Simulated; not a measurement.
Species: Ar I. Configuration: [He] 2s2 2p5.75 3s2 3p6 4s0.25 (fractional occupations, a model configuration).

Method: scalar-relativistic Kohn-Sham, LDA (Slater exchange, Perdew-Wang correlation), spin-polarised, spherical densities, finite nucleus; open shells are filled with parallel spins first; Fermi nuclear charge, rms radius 3.4274 fm; computed with a radial shooting solver on a logarithmic mesh with Libxc functionals.

Energy parts (eV):
| part | energy |
|---|---|
| total | -14304.158 |
| kinetic | 14368.813 |
| electron-nucleus | -34089.708 |
| Hartree | 6206.217 |
| exchange-correlation | -789.480 |

Orbitals (lengths in bohr, moments of r in powers of bohr; r(90%) holds 90 % of the orbital's charge):
[
 {"orbital": "1s up", "occ.": "1", "eigenvalue (eV)": "-3122.859", "r(90%)": "0.153"},
 {"orbital": "1s down", "occ.": "1", "eigenvalue (eV)": "-3122.216", "r(90%)": "0.153"},
 {"orbital": "2s up", "occ.": "1", "eigenvalue (eV)": "-304.3910", "r(90%)": "0.645"},
 {"orbital": "2s down", "occ.": "1", "eigenvalue (eV)": "-303.4347", "r(90%)": "0.646"},
 {"orbital": "2p up", "occ.": "3", "eigenvalue (eV)": "-238.9697", "r(90%)": "0.620"},
 {"orbital": "2p down", "occ.": "2.75", "eigenvalue (eV)": "-237.8793", "r(90%)": "0.621"},
 {"orbital": "3s up", "occ.": "1", "eigenvalue (eV)": "-26.6899", "r(90%)": "2.10"},
 {"orbital": "3s down", "occ.": "1", "eigenvalue (eV)": "-26.5927", "r(90%)": "2.10"},
 {"orbital": "3p up", "occ.": "3", "eigenvalue (eV)": "-12.5088", "r(90%)": "2.54"},
 {"orbital": "3p down", "occ.": "3", "eigenvalue (eV)": "-12.4233", "r(90%)": "2.55"},
 {"orbital": "4s up", "occ.": "0.25", "eigenvalue (eV)": "-1.2140", "r(90%)": "9.96"},
 {"orbital": "4s down", "occ.": "0", "eigenvalue (eV)": "-1.0403", "r(90%)": "10.4"},
 {"orbital": "4p up", "occ.": "0", "eigenvalue (eV)": "-0.3201", "r(90%)": "15.8"},
 {"orbital": "4p down", "occ.": "0", "eigenvalue (eV)": "-0.2164", "r(90%)": "17.6"},
 {"orbital": "5s up", "occ.": "0", "eigenvalue (eV)": "-0.0317", "r(90%)": "38.6"}
]

The highest occupied level is 4s up at -1.214 eV. The density falls to 0.001 e/bohr^3 at r = 3.74 bohr. Summed over all electrons, <r^2> = 36.52 bohr^2, which gives a Langevin (diamagnetic) susceptibility term of -28.9 x 10^-6 cm^3/mol. The spin density at the nucleus is 0.1141 e/bohr^3 (1s -0.4463, 2s 0.3332, 3s 0.0631, 4s 0.1641). Spin moment in Bohr magnetons: 0.5.

The run behind this took 0.13 s on one thread (processor not recorded).
